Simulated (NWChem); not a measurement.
System: C$_{2}$H$_{10}$BP; SMILES of its parts B(C)C.P

Input file for NWChem:

```
start job
memory heap 200 mb stack 900 mb global 1100 mb
geometry units angstroms noautoz
  B      0.423157    -0.563520     0.000000
  H      1.648529    -0.411682     0.000000
  C     -0.150823    -1.194707     1.375057
  H      0.176903    -2.247717     1.426631
  H      0.219254    -0.711951     2.295465
  H     -1.253835    -1.212116     1.425517
  C     -0.150823    -1.194707    -1.375057
  H      0.176903    -2.247717    -1.426631
  H     -1.253835    -1.212116    -1.425517
  H      0.219254    -0.711951    -2.295465
  P     -0.047546     1.367213     0.000000
  H      0.430381     2.145008    -1.083997
  H     -1.406151     1.784355     0.000000
  H      0.430381     2.145008     1.083997
end
basis spherical
  B library def2-svp
  H library def2-svp
  C library def2-svp
  P library def2-svp
end
dft
  xc becke97-2
  iterations 150
  mulliken
end
task dft energy
```

NWChem printed, in part:

```
             Northwest Computational Chemistry Package (NWChem) 7.3.0
             --------------------------------------------------------

 CS  symmetry detected

                             Geometry "geometry" -> ""
                             -------------------------

 Output coordinates in angstroms (scale by  1.889725989 to convert to a.u.)

  No.       Tag          Charge          X              Y              Z
 ---- ---------------- ---------- -------------- -------------- --------------
    1 B                    5.0000     0.44923792     0.57814962     0.00000000
    2 H                    1.0000     1.67412991     0.42248673     0.00000000
    3 C                    6.0000    -0.12276870     1.21112552     1.37505700
    4 H                    1.0000     0.20824322     2.26310722     1.42663100
    5 H                    1.0000     0.24579932     0.72721649     2.29546500
    6 H                    1.0000    -1.22572098     1.23197806     1.42551700
    7 C                    6.0000    -0.12276870     1.21112552    -1.37505700
    8 H                    1.0000     0.20824322     2.26310722    -1.42663100
    9 H                    1.0000    -1.22572098     1.23197806    -1.42551700
   10 H                    1.0000     0.24579932     0.72721649    -2.29546500
   11 P                   15.0000    -0.02749057    -1.35110443     0.00000000
   12 H                    1.0000     0.44800581    -2.13038773    -1.08399700
   13 H                    1.0000    -1.38739127    -1.76400280     0.00000000
   14 H                    1.0000     0.44800581    -2.13038773     1.08399700

 Effective nuclear repulsion energy (a.u.)     164.1039206114

      Symmetry information
      --------------------

 Group name             Cs
 Group number              2
 Group order               2
 No. of unique centers     9

                                 NWChem DFT Module
                                 -----------------

 Summary of "ao basis" -> "ao basis" (spherical)
 ------------------------------------------------------------------------------
       Tag                 Description            Shells   Functions and Types
 ---------------- ------------------------------  ------  ---------------------
 B                          def2-svp                 6       14   3s2p1d
 H                          def2-svp                 3        5   2s1p
 C                          def2-svp                 6       14   3s2p1d
 P                          def2-svp                 8       18   4s3p1d

      Symmetry analysis of basis
      --------------------------

        a'         65
        a"         45

            General Information
            -------------------
          SCF calculation type: DFT
          Wavefunction type:  closed shell.
          No. of atoms     :    14
          No. of electrons :    42
           Alpha electrons :    21
            Beta electrons :    21
          Charge           :     0
          Spin multiplicity:     1
          Use of symmetry is: on ; symmetry adaption is: on
          Maximum number of iterations: 150
          AO basis - number of functions:   110
                     number of shells:    56
          Convergence on energy requested:  1.00D-06
          Convergence on density requested:  1.00D-05
          Convergence on gradient requested:  5.00D-04

              XC Information
              --------------
                   Becke 97-2 Method XC Functional
                     Hartree-Fock (Exact) Exchange  0.210
                 Becke 1997-2  Exchange Functional  1.000
                Becke 1997-2 Correlation Potential  1.000

             Grid Information
             ----------------
          Grid used for XC integration:  medium
          Radial quadrature: Mura-Knowles
          Angular quadrature: Lebedev.
          Tag              B.-S. Rad. Rad. Pts. Rad. Cut. Ang. Pts.
          ---              ---------- --------- --------- ---------
          B                   0.85       49           9.0       434
          H                   0.35       45          12.0       434
          C                   0.70       49          11.0       434
          P                   1.00       88          11.0       590
          Grid pruning is: on
          Number of quadrature shells:   456
          Spatial weights used:  Erf1

      Superposition of Atomic Density Guess
      -------------------------------------

 Sum of atomic energies:        -445.28406613

      Non-variational initial energy
      ------------------------------

 Total energy =    -447.733521
 1-e energy   =    -934.807609
 2-e energy   =     322.970167
 HOMO         =      -0.331547
 LUMO         =       0.080645

      Symmetry analysis of molecular orbitals - initial
      -------------------------------------------------

  Numbering of irreducible representations:

     1 a'          2 a"

  Orbital symmetries:

     1 a'          2 a'          3 a"          4 a'          5 a'
     6 a'          7 a"          8 a'          9 a'         10 a"
    11 a'         12 a'         13 a'         14 a'         15 a"
    16 a"         17 a'         18 a"         19 a"         20 a'
    21 a'         22 a'         23 a"         24 a'         25 a'
    26 a"         27 a'         28 a'         29 a'         30 a"
    31 a"

     ---------------------------------------------
      Total Density - Mulliken Population Analysis
     ---------------------------------------------

    Atom       Charge   Shell Charges
 -----------   ------   -------------------------------------------------------
    1 B    5     5.30   1.99  0.91  0.19  1.58  0.55  0.08
    2 H    1     1.04   0.73  0.31  0.01
    3 C    6     6.47   1.99  0.97  0.24  2.13  1.13  0.02
    4 H    1     0.89   0.66  0.20  0.03
    5 H    1     0.88   0.66  0.19  0.03
    6 H    1     0.88   0.66  0.19  0.03
    7 C    6     6.47   1.99  0.97  0.24  2.13  1.13  0.02
    8 H    1     0.89   0.66  0.20  0.03
    9 H    1     0.88   0.66  0.19  0.03
   10 H    1     0.88   0.66  0.19  0.03
   11 P   15    14.65   2.00  1.99  1.09  0.37  5.93  1.38  1.81  0.08
   12 H    1     0.92   0.64  0.27  0.02
   13 H    1     0.93   0.64  0.27  0.02
   14 H    1     0.92   0.64  0.27  0.02

   convergence    iter        energy       DeltaE   RMS-Dens  Diis-err
 ---------------- ----- ----------------- --------- --------- ---------
 d= 0,ls=0.0,diis     1   -448.1608763149 -6.12D+02  1.15D-02  4.02D-01
 d= 0,ls=0.0,diis     2   -448.1842976252 -2.34D-02  6.17D-03  2.73D-01
 d= 0,ls=0.0,diis     3   -448.2255822183 -4.13D-02  1.27D-03  2.23D-02
 d= 0,ls=0.0,diis     4   -448.2287926743 -3.21D-03  3.08D-04  6.52D-04
 d= 0,ls=0.0,diis     5   -448.2288998663 -1.07D-04  6.06D-05  3.42D-05
  Resetting Diis
 d= 0,ls=0.0,diis     6   -448.2289049589 -5.09D-06  1.08D-05  1.02D-06
 d= 0,ls=0.0,diis     7   -448.2289051291 -1.70D-07  2.15D-06  1.75D-08

         Total DFT energy =     -448.228905129059
      One electron energy =     -939.369167177980
           Coulomb energy =      368.900027683218
    Exchange-Corr. energy =      -41.863686245679
 Nuclear repulsion energy =      164.103920611381

 Numeric. integr. density =       41.999952281828

                  Occupations of the irreducible representations
                  ----------------------------------------------

                     irrep           alpha         beta
                     --------     --------     --------
                     a'               14.0         14.0
                     a"                7.0          7.0

                       DFT Final Molecular Orbital Analysis
                       ------------------------------------

 Vector   19  Occ=2.000000D+00  E=-2.893465D-01  Symmetry=a'
              MO Center=  8.8D-02,  4.3D-01, -3.5D-15, r^2= 3.8D+00
   Bfn.  Coefficient  Atom+Function         Bfn.  Coefficient  Atom+Function
  ----- ------------  ---------------      ----- ------------  ---------------
    89      0.312522  11 P  py               81      0.256061  11 P  s
    86      0.252239  11 P  py               80      0.242680  11 P  s
     5      0.240389   1 B  py               24      0.213847   3 C  py
    53      0.213847   7 C  py                3     -0.188910   1 B  s
    34      0.175194   4 H  s                63      0.175194   8 H  s

 Vector   20  Occ=2.000000D+00  E=-2.840204D-01  Symmetry=a"
              MO Center=  9.6D-02,  8.9D-01,  1.6D-14, r^2= 2.9D+00
   Bfn.  Coefficient  Atom+Function         Bfn.  Coefficient  Atom+Function
  ----- ------------  ---------------      ----- ------------  ---------------
     6      0.369398   1 B  pz               25      0.311048   3 C  pz
    54      0.311048   7 C  pz               39      0.165513   5 H  s
    73     -0.165513  10 H  s                28      0.159762   3 C  pz
    57      0.159762   7 C  pz                9     -0.125450   1 B  pz
    40      0.119080   5 H  s                74     -0.119080  10 H  s

 Vector   21  Occ=2.000000D+00  E=-2.731406D-01  Symmetry=a'
              MO Center=  6.0D-01,  4.9D-01, -4.1D-15, r^2= 3.0D+00
   Bfn.  Coefficient  Atom+Function         Bfn.  Coefficient  Atom+Function
  ----- ------------  ---------------      ----- ------------  ---------------
    15     -0.361726   2 H  s                 4      0.331260   1 B  px
    16     -0.240028   2 H  s                44     -0.161531   6 H  s
    68     -0.161531   9 H  s                23      0.153134   3 C  px
    52      0.153134   7 C  px               89      0.147177  11 P  py
    80      0.131228  11 P  s                45     -0.125195   6 H  s

[...]
```

Level: B97-2/def2-SVP. Coordinates come from a PBE0/def2-SVP optimisation. Not confirmed as a minimum by frequencies.
